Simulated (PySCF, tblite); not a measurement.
Isomers of C7H8F2, one GFN2-xTB conformer each. Single-point energies are computed at PBE0/pcSseg-1 (PySCF, gas phase, no added dispersion term), electronic only.

```csv
SMILES,GFN2-xTB relative energy (kcal/mol)
C#CCC(=C)CC(F)F,41.6
C#C[C@@H]1CC[C@@H](F)[C@@H]1F,17.3
C[C@]1(F)C=CC(F)=CC1,0.0
C=CCC(=C)C=C(F)F,34.2
```

Conformers: `[CH:1]#[C:2][CH2:3][C:4](=[CH2:5])[CH2:6][CH:7]([F:8])[F:9]` with C2–C3–C4–C5 -88°, C3–C4–C6–C7 -60°, C4–C6–C7–F8 -161°; `[CH:1]#[C:2][C@@H:3]1[CH2:4][CH2:5][C@@H:6]([F:7])[C@@H:8]1[F:9]` with C2–C3–C4–C5 -165°, C3–C4–C5–C6 34°, C4–C5–C6–F7 -132°, C5–C6–C8–F9 105°; `[CH3:1][C@:2]1([F:3])[CH:4]=[CH:5][C:6]([F:7])=[CH:8][CH2:9]1` with C1–C2–C4–C5 -95°, C4–C5–C6–F7 171°, C6–C8–C9–C2 25°, C1–C2–C9–C8 85°; `[CH2:1]=[CH:2][CH2:3][C:4](=[CH2:5])[CH:6]=[C:7]([F:8])[F:9]` with C1–C2–C3–C4 -126°, C2–C3–C4–C5 -100°, C3–C4–C6–C7 7°.

Problem. What does PBE0/pcSseg-1 give for the same structures?

Solution. 
| SMILES | PBE0/pcSseg-1 E (Eh) | PBE0/pcSseg-1 (kcal/mol) | GFN2-xTB (kcal/mol) | point group |
| --- | --- | --- | --- | --- |
| C[C@]1(F)C=CC(F)=CC1 | -470.64985 | 0.0 | 0.0 | C1 |
| C=CCC(=C)C=C(F)F | -470.60637 | 27.3 | 34.2 | C1 |
| C#C[C@@H]1CC[C@@H](F)[C@@H]1F | -470.60523 | 28.0 | 17.3 | C1 |
| C#CCC(=C)CC(F)F | -470.58467 | 40.9 | 41.6 | C1 |

Both levels put the same isomer lowest; measured from each level's own lowest isomer, the values differ by up to 10.7 kcal/mol (C#C[C@@H]1CC[C@@H](F)[C@@H]1F: 17.3 against 28.0). As drawn, the highest has a C≡C bond and two fluorines on one carbon, which the lowest lacks. Neighbours under 2.5 kcal/mol apart (C=CCC(=C)C=C(F)F and C#C[C@@H]1CC[C@@H](F)[C@@H]1F) can change places with a better method, another conformer or zero-point energy.

Problem. Which frontier levels, dipoles and rotational constants go with these structures?

Solution. 
| SMILES | HOMO (eV, PBE0/pcSseg-1) | LUMO (eV) | dipole (D) | A, B, C (MHz) |
| --- | --- | --- | --- | --- |
| C[C@]1(F)C=CC(F)=CC1 | -6.69 | -1.27 | 0.83 | 3379, 1120, 1025 |
| C=CCC(=C)C=C(F)F | -6.77 | -0.79 | 1.20 | 1981, 1328, 871.4 |
| C#C[C@@H]1CC[C@@H](F)[C@@H]1F | -7.88 | 0.95 | 1.59 | 3011, 1164, 997.8 |
| C#CCC(=C)CC(F)F | -7.60 | -0.24 | 2.15 | 2078, 1276, 927.3 |

Problem. What happens when harmonic zero-point energies from GFN2-xTB frequencies are added?

Solution. 
| SMILES | ZPE (kcal/mol) | electronic (kcal/mol) | with ZPE (kcal/mol) |
| --- | --- | --- | --- |
| C[C@]1(F)C=CC(F)=CC1 | 81.9 | 0.0 | 0.0 |
| C=CCC(=C)C=C(F)F | 80.4 | 27.3 | 25.8 |
| C#C[C@@H]1CC[C@@H](F)[C@@H]1F | 82.2 | 28.0 | 28.3 |
| C#CCC(=C)CC(F)F | 80.1 | 40.9 | 39.1 |

The zero-point energies span 2.1 kcal/mol. The order is unchanged.

Wall times with 17 atoms in the input: PBE0/pcSseg-1 NMR shielding in PySCF (4 runs), 35 to 60 s each. They ran on one thread of Arm Neoverse N1 or Arm Neoverse V1. Each time covers all that its run computed. The hosts were shared with other jobs.
